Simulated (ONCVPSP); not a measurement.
**At (Z = 85): one change to an ONCV potential, before and after**

ONCVPSP 4.0.1 input, shortened (lines: element, Z, core and valence counts, functional; n l f; lmax; l rc ep ncon nbas qcut; lloc lpopt rc5 dvloc0; l nproj debl; icmod fcfact rcfact), PBE, fully relativistic:

```
  At 85.00   12    3        4      upf
    1    0    2.00
    2    0    2.00
    2    1    6.00
    3    0    2.00
    3    1    6.00
    3    2   10.00
    4    0    2.00
    4    1    6.00
    4    2   10.00
    4    3   14.00
    5    0    2.00
    5    1    6.00
    5    2   10.00
    6    0    2.00
    6    1    3.00
    2
    0    1.65    0.00    4    8    3.50
    1    1.85    0.00    3    6    4.60
    2    1.30    0.00    3    8   12.00
    4    5    1.15    6.00
    0    3    3.10
    1    2    3.60
    2    3    0.30
    0    0.00    0.00
```

Open shells are filled in proportion to 2j + 1.

In the d channel the program set the typed energies aside and used -2.090, 0.250, 0.550 Ha (j = l + 1/2; the other j can differ).

Change: all radii scaled by about 1.34 (s 2.20, p 2.48, d 1.74 bohr); local potential polynomial inside 1.54 bohr (lpopt 5, dvloc0 6 Ha).

Cutoffs: the cutoffs (Ha) at which the residual kinetic energy of the hardest occupied pseudo-wave falls to 1 and 0.1 mHa per electron; they do not see the model core or the augmentation charge, which bear on the density cutoff. Errors are all-electron minus pseudo energies relative to the spin-unpolarised reference configuration.

**Question.** Predict the effect on cutoff, ghosts and configuration errors.

**Answer.** The potential gets softer (30 Ha and 49 Ha → 30 Ha and 34 Ha); the bound ghost in s disappears; the lowest positive-energy flag moves from p1/2 at 56.1 eV to p3/2 at 142.2 eV; of the 4 tests that both files solve, the error grows in 0 and shrinks in 4 by more than 15 % and 0.3 meV (median size 5.3 → 0.6 meV). A larger radius leaves more room for a smooth pseudo-wave, so fewer plane waves are needed. That the errors move this way runs against the usual rule that smaller radii transfer better.

| quantity | base | changed |
| --- | --- | --- |
| cutoff, loose | 30 Ha | 30 Ha |
| cutoff, tight | 49 Ha | 34 Ha |
| loose cutoff by channel | s 16 Ha, p 9.2 Ha, d 30 Ha | s 12 Ha, p 7.2 Ha, d 30 Ha |
| bound ghosts | s | none |
| GHOST(+) flags under 300 eV | p1/2 at 56.1 eV, s at 73.1 eV | p3/2 at 142.2 eV, p1/2 at 149.3 eV, s at 183.6 eV |
| error for 5d10 6s2 6p5, meV [ΔE -29.63 eV] | +7.7 | +0.6 |
| error for 5d10 6s2 6p4, meV [ΔE -18.94 eV] | +2.9 | +0.1 |
| error for 5d10 6s2 6p2, meV [ΔE 27.89 eV] | +2.6 | +0.6 |
| error for 5d9 6s2 6p5, meV [ΔE 16.47 eV] | -272 | -217 |

 A true bound ghost makes a file unfit for plane-wave use even where its test errors are small: the radial tests pick states by their node count and pass the ghost by.

Of two timed runs behind this, the shorter needed 12 s of wall time and the longer 16 s, on one thread (processor not recorded).
